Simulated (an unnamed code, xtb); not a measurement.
One start relaxed at several levels (xtb for GFN2-xTB, else the unnamed code in def2-TZVP; the unnamed code runs restricted): C2H9NSi (intended: SMILES CN(C)[SiH3]), torsions set: H5-C1-N2-Si4 = 120 deg, Si4-N2-C3-H8 = 60 deg, C1-N2-Si4-H11 = -120 deg.

```xyz
13

C     -0.8416    -0.0040     1.1825
N      0.0040    -0.5798     0.1296
C      1.4045    -0.1931     0.3392
Si    -0.5497     0.0232    -1.4805
H     -1.3497    -0.8149     1.7475
H     -0.2464     0.6112     1.8948
H     -1.6379     0.6272     0.7316
H      1.5016     0.9135     0.3090
H      1.7464    -0.5228     1.3444
H      2.0713    -0.6331    -0.4367
H     -0.9538    -1.1112    -2.3254
H     -1.6936     0.9296    -1.3003
H      0.5452     0.7543    -2.1358
```
Charge 0, spin multiplicity 1.

Bonds are judged by distance (1.2 times the sum of covalent radii, 1.32 for bridging hydrogen, 1.5 where pieces are held stiffly; atoms across a flat four-ring of two O, N, S or halogen bridges, and doubly bridged s-block atoms, are not joined).

```
level     first stationary point  lowering from it (kcal/mol)  final structure  point group  C–N bonds (Å)  N–Si bonds (Å)   C–H bonds (Å)  lowest mode (cm⁻¹)  rough cost (core-s, shared machine)
--------  ----------------------  ---------------------------  ---------------  -----------  -------------  --------------  --------------  ------------------  -----------------------------------
GFN2-xTB                 minimum                          0.0       same bonds           Cs          1.440           1.719  1.087 to 1.098                 122                                    -
PBE                      minimum                          0.0       same bonds           Cs          1.454           1.734  1.100 to 1.109                 128                                  200
PBE0                     minimum                          0.0       same bonds           Cs              …               …               …                 122                                  300
```

Q: Estimate the withheld PBE0 entries.

A: 
- PBE0, C–N bonds (Å): 1.442 to 1.443
- PBE0, N–Si bonds (Å): 1.718
- PBE0, C–H bonds (Å): 1.092 to 1.101
